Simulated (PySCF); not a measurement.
Isomers of C5H9F3P2, one conformer each; single-point electronic energies without zero-point terms and without any empirical dispersion term.

Computed with PySCF at PBE0/pcSseg-1, non-relativistic, each on one gas-phase PBE0-D3(BJ)/def2-SVP geometry that isn't relaxed in the solvent. The solvent is an IEF-PCM continuum (van der Waals radii × 1.2). Only the electrostatic response of the medium enters.

```csv
isomer,"relative energy, gas (kcal/mol)",dipole (D)
`FC(F)(F)P(CP)C1CC1`,0.0,2.12
`CP(CCP)C(F)=C(F)F`,15.7,1.02
```

Task: How do the relative energies look in chloroform (ε = 4.711)?

Result: 
```json
{"isomer": "`FC(F)(F)P(CP)C1CC1`", "relative energy, solvent (kcal/mol)": "0.0", "E(solvent) − E(gas) (kcal/mol)": "-3.3", "dipole in solvent (D)": "2.48"}
{"isomer": "`CP(CCP)C(F)=C(F)F`", "relative energy, solvent (kcal/mol)": "15.8", "E(solvent) − E(gas) (kcal/mol)": "-3.2", "dipole in solvent (D)": "1.34"}
```

The order is unchanged. Conformers: `[F:1][C:2]([F:3])([F:4])[P:5]([CH2:6][PH2:7])[CH:8]1[CH2:9][CH2:10]1` with C2–P5–C6–P7 170°, P5–C6–P7–H -53° and 41°, C2–P5–C8–C9 154°; `[CH3:1][P:2]([CH2:3][CH2:4][PH2:5])[C:6]([F:7])=[C:8]([F:9])[F:10]` with C1–P2–C3–C4 66°, P2–C3–C4–P5 58°, C3–C4–P5–H 43° and -51°, C1–P2–C6–F7 50°. The gains span 0.1 kcal/mol, the gas-phase energies 15.7 kcal/mol.

Run times: 4 timed runs behind this (PBE0/pcSseg-1 NMR shielding; inputs of 19 atoms) took 36 to 69 s of wall time each, on one thread of Arm Neoverse V1 or Intel Xeon 6975P-C. The hosts were shared with other jobs, which can slow a run.
